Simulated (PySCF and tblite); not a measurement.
The numbers below are computed, except where a source is named.
## C₅H₈F₄, numbered as in [CH3:1][CH2:2][C:3]([F:4])([F:5])[C:6]([CH3:7])([F:8])[F:9]: conformational analysis

Geometries GFN2-xTB; weights from PBE0-D3(BJ)/pcSseg-1 energies and GFN2-xTB thermal corrections, with symmetry numbers and mirror pairs. Conformers within 2.5 kcal/mol (GFN2-xTB free energy) were kept, 7 at most. GIAO shieldings: PBE0/pcSseg-1. Shifts are against TMS (¹H), TMS (¹³C), CFCl3 (¹⁹F) at the same level. (PySCF 2.14, tblite 0.8.)

Torsions listed: C1–C2–C3–F4, F4–C3–C6–F8. Of a mirror pair one member is shown.

```
conformer      shape   symmetry  E(GFN2) kcal/mol  E(DFT) kcal/mol  G(298.15 K) kcal/mol  weight %  dipole D
        1   58°, 67°         Cs              0.00             0.00                  0.00      71.4      0.17
        2  172°, 76°  C1 (pair)              0.76             0.87                  0.54      28.6      0.21
```

Weights (%) against temperature:

```json
{"T (K)": "250", "1": "77.3", "2": "22.7", "S(mix) cal/mol/K": "1.38"}
{"T (K)": "298.15", "1": "71.4", "2": "28.6", "S(mix) cal/mol/K": "1.58"}
{"T (K)": "350", "1": "66.4", "2": "33.6", "S(mix) cal/mol/K": "1.73"}
```

Averaged shifts at 298.15 K. ¹H: 2.18 (H2, 2H), 1.86 (H7, 3H), 1.25 (H1, 3H) ppm. ¹³C: 126.7 (C6), 126.4 (C3), 27.7 (C2), 19.4 (C7), 7.4 (C1) ppm. ¹⁹F: -130.5 (F8/F9), -141.4 (F4/F5) ppm.

Coordinates of conformer 1 (Å):

```xyz
17

C    -2.533    0.064    0.366
C    -1.266    0.448   -0.391
C    -0.031   -0.169    0.248
F    -0.126   -1.527    0.291
F     0.094    0.215    1.548
C     1.292    0.190   -0.481
C     2.525   -0.418    0.150
F     1.174   -0.197   -1.783
F     1.392    1.548   -0.529
H    -2.478    0.411    1.395
H    -3.397    0.517   -0.112
H    -2.659   -1.016    0.370
H    -1.312    0.097   -1.423
H    -1.130    1.530   -0.391
H     2.616   -0.060    1.172
H     2.432   -1.501    0.144
H     3.400   -0.120   -0.424
```

Coordinates of conformer 2 (Å):

```xyz
17

C     2.210    0.201    0.393
C     1.331   -0.642   -0.524
C    -0.059   -0.057   -0.732
F    -0.707   -0.778   -1.696
F     0.009    1.207   -1.232
C    -0.987   -0.020    0.514
C    -2.421    0.339    0.184
F    -0.922   -1.234    1.131
F    -0.480    0.860    1.419
H     1.841    0.190    1.414
H     3.220   -0.199    0.388
H     2.241    1.232    0.046
H     1.784   -0.712   -1.516
H     1.208   -1.651   -0.128
H    -2.996    0.371    1.106
H    -2.441    1.314   -0.295
H    -2.838   -0.410   -0.483
```

Unscaled ¹⁹F shifts at such levels can be off by tens of ppm; differences between conformers or isomers are more reliable. Shifts are unscaled: against experiment ¹³C can be off by 15 ppm or more and ¹H by 0.8 ppm.

Search and properties took 45 s on 1 thread of Arm Neoverse V2 (shared host) (rough), launched as `OMP_NUM_THREADS=1 python ens_run.py task.json out`.


Conformer gaps in pcSseg-1 on xTB geometries can be 2 kcal/mol off for S=O, P=O and other polar bonds.